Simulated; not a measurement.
A set of 12 reactions (group exchange), with CCSD(T)/CBS values in kJ/mol:

```tsv
reaction	ΔE
`BO[SiH2]B` + GeH₄ → `B[SiH2][GeH3]` + `BO`	51.8
`CN1[SiH2][SiH2]1` + `OC(O)=CF` → `CN1[SiH2][SiH]1F` + `C=C(O)O`	-251.1
`ClB(Cl)[SeH]` + `CBO` → `CB(O)[SeH]` + `ClBCl`	-2.0
`CBOCO` + `N=C=CO` → `OBOCO` + `CC=C=N`	-196.1
`CC#CCC` + `FC(F)F` → `CC#CC(F)(F)F` + `CC`	17.3
`Cl[CH2][GeH2][SeH]` + `FC1C=N1` → `FC1([SeH])C=N1` + `Cl[CH2][GeH3]`	111.7
`C[B]([AlH2])[GeH3]` + `[F][GeH]([F])[F]` → `[F][Ge]([F])([F])[GeH3]` + `C[BH][AlH2]`	-33.8
`C[SiH](F)N[SiH2]O` + `OCC(O)O` → `C[SiH](F)N[SiH](O)O` + `OCCO`	-147.9
`BO[SiH2]B` + `C=CCC` → `BC(=C)CC` + `BO[SiH3]`	-47.1
`CC(=O)O[SiH3]` + `C/C=N/C` → `C/N=C(\C)[SiH3]` + `CC(=O)O`	106.3
`[CH3][Zn][Se]C(F)(F)F` + `CCO` → `C[Se]C(F)(F)F` + `[CH3][Zn][CH2]O`	173.2
`CO[SiH](N)Cl` + GeH₄ → `CO[SiH](Cl)[GeH3]` + NH₃	64.8
```

Isolated molecules relaxed with PBE0-D4/def2-TZVP; ΔE leaves out vibrations. CCSD(T)/CBS adds triple-zeta CCSD(T) − MP2 to the extrapolated MP2 energy (def2 sets, frozen cores). This one scheme is used for every species. Double bonds are as drawn, so ΔE can hold a change between cis and trans. DFT in def2-TZVPP. B3LYP here is the variant with VWN-RPA as its local correlation; programs differ in this. For Ge, Se outer-core shells are correlated without core-valence functions, which leaves a few kJ/mol of doubt a bond. Scalar relativity is left out up to krypton. One conformer a species, not always the lowest.

Problem. Give the mean, mean absolute and largest difference (level minus CCSD(T)/CBS, kJ/mol) for: PBE-D4, r2SCAN-D4, PBE0-D4, B3LYP-D4, ωB97X-V, B2PLYP, PBE, HF/def2-TZVPP, MP2/def2-TZVPP, SCS-MP2/def2-TZVPP, CCSD/def2-TZVPP, HF/def2-QZVPP, SCS-MP2/def2-QZVPP, CCSD/CBS(def2). (Estimate.)

Solution. The program gave:
| level | mean | mean absolute | largest |
| --- | --- | --- | --- |
| PBE-D4 | -2.3 | 11.4 | -22.8 |
| r2SCAN-D4 | -1.0 | 3.5 | -7.9 |
| PBE0-D4 | -0.1 | 5.9 | -14.9 |
| B3LYP-D4 | -0.2 | 3.5 | 10.3 |
| ωB97X-V | 1.5 | 4.5 | 11.5 |
| B2PLYP | -0.1 | 3.2 | -7.3 |
| PBE | -2.1 | 11.3 | -21.7 |
| HF/def2-TZVPP | 7.8 | 12.6 | 31.6 |
| MP2/def2-TZVPP | -1.7 | 4.3 | -9.5 |
| SCS-MP2/def2-TZVPP | 0.2 | 4.1 | 10.1 |
| CCSD/def2-TZVPP | 1.2 | 2.4 | 4.7 |
| HF/def2-QZVPP | 7.7 | 13.4 | 34.5 |
| SCS-MP2/def2-QZVPP | 0.1 | 4.5 | 11.2 |
| CCSD/CBS(def2) | 1.1 | 2.4 | 4.4 |

The largest T1 diagnostic in the set is 0.015, for `CC(=O)O` (customary mark 0.02).

CCSD(T)/CBS is a level of theory with its own doubt, and the functionals carry their triple-zeta basis error, so these figures describe this set and don't rank the functionals.

Wall times of runs on species here (4 to 15 atoms): PBE-D4/def2-TZVPP single point (46 runs), 0.65 to 8 s each on 2 to 4 threads, plus one NVIDIA H100 GPU for 2 of the runs; r2SCAN-D4/def2-TZVPP single point (46 runs), 1.1 to 14 s each on 2 to 4 threads, plus one NVIDIA H100 GPU for 2 of the runs; PBE0-D4/def2-TZVP relaxation (46 runs), 2.4 s to 3.2 min each on 2 to 4 threads, plus one NVIDIA H100 GPU for 4 of the runs; PBE0-D4/def2-TZVP vibrational analysis (35 runs), 7.5 s to 3.5 min each on 2 to 4 threads, plus one NVIDIA H100 GPU for one of the runs. They ran on various AMD EPYC, Arm Neoverse and Intel Xeon processors (where recorded). Some hosts and some GPUs were shared, and the program was a development build.
